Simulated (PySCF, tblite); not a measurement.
Isomers of C4H13NOSi2, one GFN2-xTB conformer each. Single-point energies are computed at PBE0/pcSseg-1 (PySCF, gas phase, no added dispersion term), electronic only.

**Question.** Rank them by PBE0/pcSseg-1 energy, lowest first (kcal/mol).
A. `[CH2:1]=[CH:2][CH2:3][Si@@H:4]([OH:5])[N:6]([CH3:7])[SiH3:8]` with C1–C2–C3–Si4 -106°, C2–C3–Si4–O5 -62°, C3–Si4–O5–H 176°, C3–Si4–N6–C7 -77°
B. `[CH3:1][C:2](=[O:3])[N:4]([CH3:5])[SiH2:6][CH2:7][SiH3:8]` with C1–C2–N4–C5 -1°, C2–N4–Si6–C7 -71°, N4–Si6–C7–Si8 -174°
C. `[CH2:1]=[CH:2][CH2:3][Si@H:4]([NH:5][SiH3:6])[O:7][CH3:8]` with C1–C2–C3–Si4 105°, C2–C3–Si4–N5 -171°, C3–Si4–N5–Si6 -161°, C3–Si4–O7–C8 -179°
D. `[CH3:1][C:2](=[O:3])[NH:4][SiH2:5][CH2:6][CH2:7][SiH3:8]` with C1–C2–N4–Si5 180°, C2–N4–Si5–C6 178°, N4–Si5–C6–C7 -178°, Si5–C6–C7–Si8 -70°

**Answer.** A (0.0), C (4.3), B (8.4), D (9.1).

As drawn, the lowest has an O–H bond, an Si–O bond and a C=C bond outside aromatic rings, which the highest lacks; the highest has a C=O bond, an N–H bond and a C(=O)–N unit, which the lowest lacks. Neighbours under 2.5 kcal/mol apart (CC(=O)N(C)[SiH2]C[SiH3] and CC(=O)N[SiH2]CC[SiH3]) can change places with a better method, another conformer or zero-point energy. GFN2-xTB itself gives, in the same order: 0.0, 1.2, 11.4, 15.1. Both levels put the same isomer lowest; measured from each level's own lowest isomer, the values differ by up to 6.0 kcal/mol (CC(=O)N[SiH2]CC[SiH3]: 15.1 against 9.1).

**Question.** Which frontier levels, dipoles and rotational constants go with these structures?

**Answer.** 
| SMILES | HOMO (eV, PBE0/pcSseg-1) | LUMO (eV) | dipole (D) | A, B, C (MHz) |
| --- | --- | --- | --- | --- |
| C=CC[Si@@H](O)N(C)[SiH3] | -6.62 | 0.30 | 1.22 | 1671, 1036, 847.1 |
| C=CC[Si@H](N[SiH3])OC | -6.97 | 0.36 | 1.12 | 2409, 728.2, 593.9 |
| CC(=O)N(C)[SiH2]C[SiH3] | -7.36 | 0.33 | 3.77 | 3036, 681.0, 604.0 |
| CC(=O)N[SiH2]CC[SiH3] | -7.53 | 0.49 | 3.98 | 4104, 502.7, 478.2 |

**Question.** What happens when harmonic zero-point energies from GFN2-xTB frequencies are added?

**Answer.** 
```tsv
SMILES	ZPE (kcal/mol)	electronic (kcal/mol)	with ZPE (kcal/mol)
C=CC[Si@@H](O)N(C)[SiH3]	99.7	0.0	0.0
C=CC[Si@H](N[SiH3])OC	99.7	4.3	4.2
CC(=O)N(C)[SiH2]C[SiH3]	98.9	8.4	7.5
CC(=O)N[SiH2]CC[SiH3]	99.2	9.1	8.5
```

The zero-point energies span 0.8 kcal/mol. The order is unchanged.

Wall-clock times with 21 atoms in the input: PBE0/pcSseg-1 NMR shielding in PySCF (4 runs), 34 s to 1.8 min each. They ran on one thread of various AMD EPYC and Arm Neoverse processors (where recorded). Each time covers all that its run computed. Some hosts were shared with other jobs.
